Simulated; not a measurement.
Reactions of C4H11N, SMILES `CC(C)CN`.

Isolated molecules relaxed with PBE0-D4/def2-TZVP; ΔE leaves out vibrations. CCSD(T)/CBS adds triple-zeta CCSD(T) − MP2 to the extrapolated MP2 energy (def2 sets, frozen cores). This one scheme is used for every species. Functionals use def2-TZVPP. Triplets are unrestricted, without spin–orbit coupling. For Ga, Ge, Se outer-core shells are correlated without core-valence functions, which leaves a few kJ/mol of doubt a bond. Scalar relativity is left out up to krypton. One conformer a species, not always the lowest.

```json
{"reaction": "`CC(C)CN` + `[SiH3][GeH3]` → `N[CH2][GeH2][SiH3]` + `CCC`", "ωB97M-V (kcal/mol)": "-1.1", "PBE0-D4 (kcal/mol)": "-1.4", "B2PLYP (kcal/mol)": "-2.0", "CCSD(T)/CBS(def2) (kcal/mol)": "-1.4"}
{"reaction": "`CC(C)CN` → `CC(C)(C)N`", "ωB97M-V (kcal/mol)": "-4.3", "PBE0-D4 (kcal/mol)": "-3.5", "B2PLYP (kcal/mol)": "-3.8", "CCSD(T)/CBS(def2) (kcal/mol)": "-4.6"}
{"reaction": "`CC(C)CN` + H–F → `CC(C)CF` + NH₃", "ωB97M-V (kcal/mol)": "-0.7", "PBE0-D4 (kcal/mol)": "0.6", "B2PLYP (kcal/mol)": "-1.0", "CCSD(T)/CBS(def2) (kcal/mol)": "1.5"}
{"reaction": "`CC(C)CN` + `CB(N)O` → `COB(C)N` + `CCCN`", "ωB97M-V (kcal/mol)": "14.3", "PBE0-D4 (kcal/mol)": "14.3", "B2PLYP (kcal/mol)": "13.5", "CCSD(T)/CBS(def2) (kcal/mol)": "15.2"}
{"reaction": "`CC(C)CN` + `[AlH3]` → `C[CH]([AlH2])CN` + CH₄", "ωB97M-V (kcal/mol)": "-5.4", "PBE0-D4 (kcal/mol)": "-5.7", "B2PLYP (kcal/mol)": "-5.6", "CCSD(T)/CBS(def2) (kcal/mol)": "-5.2"}
{"reaction": "`CC(C)CN` → `[CH2]` (triplet) + `CCCN`", "ωB97M-V (kcal/mol)": "106.1", "PBE0-D4 (kcal/mol)": "104.6", "B2PLYP (kcal/mol)": "102.6", "CCSD(T)/CBS(def2) (kcal/mol)": "105.8"}
{"reaction": "`CC(C)CN` + `[F][Ga]([F])[SeH]` → `C[Se][Ga]([F])[F]` + `CCCN`", "ωB97M-V (kcal/mol)": "3.2", "PBE0-D4 (kcal/mol)": "2.6", "B2PLYP (kcal/mol)": "2.0", "CCSD(T)/CBS(def2) (kcal/mol)": "2.9"}
{"reaction": "`CC(C)CN` + NH₃ → `CC(N)CN` + CH₄", "ωB97M-V (kcal/mol)": "3.6", "PBE0-D4 (kcal/mol)": "3.7", "B2PLYP (kcal/mol)": "3.5", "CCSD(T)/CBS(def2) (kcal/mol)": "4.6"}
{"reaction": "`CC(C)CN` + H₂S → `CC(C)CS` + NH₃", "ωB97M-V (kcal/mol)": "-6.0", "PBE0-D4 (kcal/mol)": "-6.3", "B2PLYP (kcal/mol)": "-6.0", "CCSD(T)/CBS(def2) (kcal/mol)": "-6.8"}
{"reaction": "`CC(C)CN` → `[CH2]` (triplet) + `CC(C)N`", "ωB97M-V (kcal/mol)": "103.0", "PBE0-D4 (kcal/mol)": "101.8", "B2PLYP (kcal/mol)": "99.6", "CCSD(T)/CBS(def2) (kcal/mol)": "102.4"}
```

Largest T1 diagnostic: 0.013, for `[F][Ga]([F])[SeH]`.

Wall-clock times of runs on species here (2 to 16 atoms): PBE0-D4/def2-TZVPP single point (21 runs), 0.15 to 17 s each on 2 to 4 threads, plus one NVIDIA H100 GPU for one of the runs; wB97M-V/def2-TZVPP single point (21 runs), 0.55 to 28 s each on 2 to 4 threads, plus one NVIDIA H100 GPU for one of the runs; PBE0-D4/def2-TZVP relaxation (21 runs), 0.6 to 48 s each on 2 to 4 threads, plus one NVIDIA H100 GPU for 2 of the runs; PBE0-D4/def2-TZVP vibrational analysis (16 runs), 1.2 s to 5.1 min each on 2 to 4 threads. They ran on various AMD EPYC, Arm Neoverse and Intel Xeon processors (where recorded). Some hosts and some GPUs were shared, and the program was a development build.
